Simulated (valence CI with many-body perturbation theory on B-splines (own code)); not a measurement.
Th⁷⁴⁺: one-electron terms

Level of theory: configuration interaction combined with many-body perturbation theory (CI+MBPT): six valence electrons over a frozen Dirac-Fock core [Ne], a basis of 9 s, 9 p, 8 d, 6 f, 3 g, 1 h functions for each j, with the one-electron correlation potential Σ1, the two-electron term Σ2, the three-electron term Σ3, Breit, model QED; selected CI, second order for the rest, scaled by the run's own slope (own B-spline code, finite nucleus).

The last digits are not significant, and no measured levels were compared; by estimate large intervals hold to a few tenths of a per cent, small ones and those within an open d or f shell to about a per cent. Among the levels kept, up to 1200 cm⁻¹ of a level comes from second order outside the variational space, and about a tenth of that is noise between levels of different J, which matters for small intervals.

These are the spectroscopic orbitals of the CI (the correlating ones are not listed), shaped by the core and the other valence electrons. h is the expectation value of the core's Dirac-Fock operator, without the valence repulsion; Σ1 is computed up to l = 3 at one energy for each symmetry, that of its lowest orbital but kept below the first core excitation, so for empty shells it is not the orbital's own correlation shift; Breit and QED include the response of the core, and the two lowest orbitals of each symmetry also the frequency dependence of Breit exchange, which makes a step in that column.

```csv
Orbital,h (hartree),Σ1 (cm⁻¹),Breit (cm⁻¹),QED (cm⁻¹),⟨r⟩ (bohr)
3s1/2,-423.87,-8193,97794,86166,0.1429
4s1/2,-228.95,-2730,37063,33994,0.2682
5s1/2,-142.78,-1248,17437,16507,0.4343
6s1/2,-97.406,-679,9685,9245,0.6400
3p1/2,-415.71,-10907,164560,12093,0.1333
4p1/2,-225.58,-3596,62715,4775,0.2604
5p1/2,-141.09,-1650,29546,2338,0.4280
6p1/2,-96.447,-901,16465,1316,0.6352
3p3/2,-379.87,-8149,78517,16112,0.1479
4p3/2,-210.92,-2886,30869,6531,0.2800
5p3/2,-133.75,-1365,17330,3251,0.4526
6p3/2,-92.261,-759,9799,1851,0.6649
3d3/2,-370.96,-10704,70660,-1451,0.1256
4d3/2,-207.47,-3068,25854,-318,0.2602
5d3/2,-132.05,-1378,12344,-108,0.4347
3d5/2,-363.14,-8609,33479,2353,0.1299
4d5/2,-204.11,-2448,11969,1196,0.2655
5d5/2,-130.33,-1101,5944,649,0.4412
4f5/2,-202.3,-2418,2522,-461,0.2308
5f5/2,-129.42,-1186,1730,-236,0.4079
4f7/2,-200.84,-2201,848,288,0.2334
5f7/2,-128.66,-1070,574,147,0.4110
5g7/2,-128.43,,54.5,-121,0.3615
5g9/2,-127.99,,14.1,93.0,0.3634
```

Among the shells of the start configuration 3s2 3p4, Σ1 is largest in size for 3p1/2, where it is 0.012 % of h.

Lowest root of each symmetry, sizes in configuration state functions:

| J | Parity | Roots | Reference | Variational | Second order | Change by selected CI (cm⁻¹) | Change by second order (cm⁻¹) |
| --- | --- | --- | --- | --- | --- | --- | --- |
| 0 | even | 4 | 18 | 42604 | 327532 | -43547 | -8 |
| 1 | even | 5 | 32 | 59996 | 606636 | -69847 | -307 |
| 2 | even | 7 | 47 | 59944 | 1735294 | -34270 | -233 |
| 3 | even | 3 | 35 | 54780 | 996087 | -64723 | -533 |
| 4 | even | 4 | 26 | 59968 | 1997030 | -69801 | -494 |
| 0 | odd | 4 | 31 | 48352 | 259233 | -42721 | -11 |
| 1 | odd | 9 | 81 | 58600 | 1003928 | -42251 | -362 |
| 2 | odd | 10 | 102 | 54744 | 1477689 | -41379 | -952 |
| 3 | odd | 8 | 95 | 54751 | 1697295 | -43057 | -800 |
| 4 | odd | 5 | 68 | 55615 | 1317264 | -41989 | -603 |
| 5 | odd | 2 | 38 | 50651 | 872406 | -37056 | -549 |

Cost: the calculation behind this needed 7.2 min of wall time on one thread of Intel Xeon at 2.3 GHz. The host was shared with other jobs.
